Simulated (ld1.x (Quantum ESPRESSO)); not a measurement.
# hydrogen: PAW pseudisation with PBE, scalar-relativistic reference atom.

hydrogen, PAW, made with ld1.x (Quantum ESPRESSO) 7.5 (PBE, scalar-relativistic). Core none, reference 1s1. Waves: 1s (bound): rcut 1.00, rcutus 1.35 bohr; 1s channel at 0.45 Ry: rcut 1.00, rcutus 1.35 bohr; 2p channel at 0.05 Ry: rcut 1.10, rcutus 1.35 bohr; 2p channel at 2.6 Ry: rcut 1.10, rcutus 1.35 bohr. Local part: all-electron potential smoothed inside 1.25 bohr (lloc = -1). Core correction: none. Augmentation charge: PSQ, inside the norm-conserving radii.

All-electron outer shells of the reference configuration (PBE, scalar-relativistic, ld1.x):

| shell | level (eV) | outermost node (bohr) | outermost maximum (bohr) |
| --- | --- | --- | --- |
| 1s | -6.49 | – | 1.03 |

(1) Is a potential produced?

## Answers

(1) No. ld1.x (Quantum ESPRESSO) 7.5 stopped with "new_paw_hamiltonian: negative rho": the spherical valence density built from the smooth waves and the augmentation charge turned negative at some radius.

Cost: the run behind this lasted 0.09 s of wall time on one thread (processor not recorded).
